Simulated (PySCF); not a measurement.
Compound: trans-Pt(CN)2(CNMe)2, C₆H₆N₄Pt (singlet state).
Structure used (PBE0-D3(BJ)/def2-SVP), in Å, numbered top down from 1:
```
atom  x, y, z in Å
Pt1   -0.0113    0.0001    0.0034
C2     2.0021   -0.0059   -0.0323
N3     3.1654   -0.0103   -0.0528
C4    -0.0028    1.9574    0.0026
N5     0.0079    3.1167    0.0005
C6     0.0227    4.5225   -0.0039
H7    -0.0866    4.8950    1.0245
H8    -0.8098    4.8989   -0.6149
H9     0.9748    4.8807   -0.4201
C10   -2.0245    0.0061    0.0394
N11   -3.1878    0.0102    0.0608
C12   -0.0150   -1.9574    0.0043
N13   -0.0151   -3.1167    0.0067
C14   -0.0125   -4.5227    0.0109
H15   -0.0826   -4.8939   -1.0213
H16   -0.8722   -4.8921    0.5873
H17    0.9189   -4.8890    0.4650
```

Method: PBE0-D3(BJ)/def2-SVP geometry optimisation, gas phase, def2 core potentials past Kr in PySCF.

Question: Which atoms are bound to Pt1, and at what distances?

Answer: 4 atoms: C4 1.957 Å, C12 1.958 Å, C10 2.014 Å, C2 2.014 Å. The nearest atom not counted as bound is N5, at 3.12 Å (others tie with it).

Question: List the angles at Pt1.

Answer: 
```json
{"angle": "C2–Pt1–C10", "degrees": "180.0", "distance of the outer atoms (Å)": "4.03"}
{"angle": "C4–Pt1–C12", "degrees": "179.9", "distance of the outer atoms (Å)": "3.91"}
{"angle": "C4–Pt1–C10", "degrees": "90.1", "distance of the outer atoms (Å)": "2.81"}
{"angle": "C10–Pt1–C12", "degrees": "90.1", "distance of the outer atoms (Å)": "2.81"}
{"angle": "C2–Pt1–C12", "degrees": "89.9", "distance of the outer atoms (Å)": "2.81"}
{"angle": "C2–Pt1–C4", "degrees": "89.9", "distance of the outer atoms (Å)": "2.81"}
```

Question: What is the shape at Pt1?

Answer: Square planar: angles from 89.9° to 180.0°; τ4 = (360° − α − β)/141° = 0.00 with α and β the two widest (0 for a square, 1 for a tetrahedron). The Pt–C distances aren't all alike: 1.957 to 2.014 Å.

Question: What are the other bond lengths?

Answer: C2–N3, C10–N11 1.164 Å; C4–N5, C12–N13 1.159 Å; N5–C6, N13–C14 1.406 Å. (A selection.)

Question: Give some angles away from the centre.

Answer: Pt1–C2–N3 180.0°, Pt1–C4–N5 179.7°, C4–N5–C6 179.9°.

Question: What are the rotational constants (commonest isotopes, rigid rotor)?

Answer: A = 1308, B = 504.0, C = 365.5 MHz: an asymmetric top.

Charge 0, singlet. No PBE0-D3(BJ)/def2-SVP frequencies stand behind this structure, so it isn't proved a minimum.

The run took 5.3 min on one thread of an Arm Neoverse V1, shared host, and the process peaked at 0.99 GiB of memory. These figures are those of the optimisation.
